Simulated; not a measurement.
```yaml
crystal:
  periodic: [false, false, false]
  atoms:
    - {symbol: Sr, position_ang: [0.578157, -1.838085, 3.554261]}
    - {symbol: Sr, position_ang: [1.492572, -3.595943, -0.854802]}
    - {symbol: Sr, position_ang: [2.163617, -5.145387, 2.845107]}
    - {symbol: Sr, position_ang: [1.909559, 0.358803, 0.229174]}
    - {symbol: Sr, position_ang: [-1.861446, -1.430795, 0.161976]}
    - {symbol: Te, position_ang: [3.279493, -2.395409, 1.558815]}
    - {symbol: Te, position_ang: [0.313470, -1.059573, -2.119521]}
    - {symbol: Te, position_ang: [-0.589481, 0.684686, 2.113237]}
    - {symbol: Te, position_ang: [1.683877, -4.044004, 5.762559]}
    - {symbol: Te, position_ang: [-0.636118, -4.252692, 1.491294]}
basis:
  gaussian: {orbitals: def2-TZVP}
magnetization: {spin_polarized: true, initial_magnetization: 2}
hamiltonian: {xc: pbe0, dispersion: d4}
scf: {omitted_lower_state_checks: [starts]}
output: {orbitals: {seedname: orbitals}}
```

```sh
$ dft run in.yaml --threads 4 --pin off --events-out ev --progress --plain --max-ram 6963MiB
```

Task: Does this run fit into the memory that it is given?

Result: No. It has 415 basis functions, and the program plans for 9 GiB where 7 GiB are given.

The PBE0-D4/def2-TZVP single point behind this (10 atoms in its input) lasted 8.5 s of wall time on 4 threads of Intel Xeon Platinum 8488C. The host was shared, and the program was a development build.
